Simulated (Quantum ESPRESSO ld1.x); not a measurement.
Values are calculated unless marked as measured or tabulated.
Species: Lr74+. Configuration: [Ar] 3d10 4s1. Level of theory: scalar-relativistic Kohn-Sham, LDA (Slater exchange, Perdew-Wang correlation), spin-polarised, spherical densities, point nucleus; open shells are filled with parallel spins first (ld1.x of Quantum ESPRESSO 7.5).

Radial electron density D(r) = 4 pi r^2 rho(r):

| r (bohr) | D(r) (e/bohr) | spin D(r) |
|---|---|---|
| 0.0006928 | 27.59 | 0.161 |
| 0.0008737 | 36.03 | 0.208 |
| 0.001102 | 46.58 | 0.265 |
| 0.00139 | 59.44 | 0.330 |
| 0.001752 | 74.65 | 0.402 |
| 0.00221 | 91.86 | 0.475 |
| 0.002787 | 110.2 | 0.537 |
| 0.003515 | 128.1 | 0.572 |
| 0.004468 | 143.6 | 0.559 |
| 0.005635 | 152.9 | 0.481 |
| 0.007107 | 154.3 | 0.334 |
| 0.008962 | 147.8 | 0.149 |
| 0.0113 | 137.0 | 0.0116 |
| 0.01425 | 130.2 | 0.0462 |
| 0.01798 | 136.8 | 0.352 |
| 0.02267 | 159.9 | 0.855 |
| 0.02859 | 189.2 | 1.20 |
| 0.03634 | 202.4 | 0.940 |
| 0.04583 | 185.0 | 0.210 |
| 0.0578 | 155.6 | 0.102 |
| 0.0729 | 149.8 | 1.38 |
| 0.09193 | 169.6 | 2.44 |
| 0.1159 | 168.2 | 1.13 |
| 0.1462 | 117.5 | 0.0592 |
| 0.1844 | 54.55 | 3.13 |
| 0.2325 | 18.76 | 6.15 |
| 0.2956 | 5.480 | 4.08 |
| 0.3728 | 1.148 | 1.08 |
| 0.4701 | 0.1059 | 0.105 |
| 0.5929 | 0.003118 | 0.00311 |

D(r) has 3 maxima, at r = 0.00656, 0.0358, 0.104 bohr, and minima at 0.0146, 0.0673 bohr, inside which lie 1.83, 10.85 electrons.

The run behind this took 1.9 s of wall time on one thread (processor not recorded).
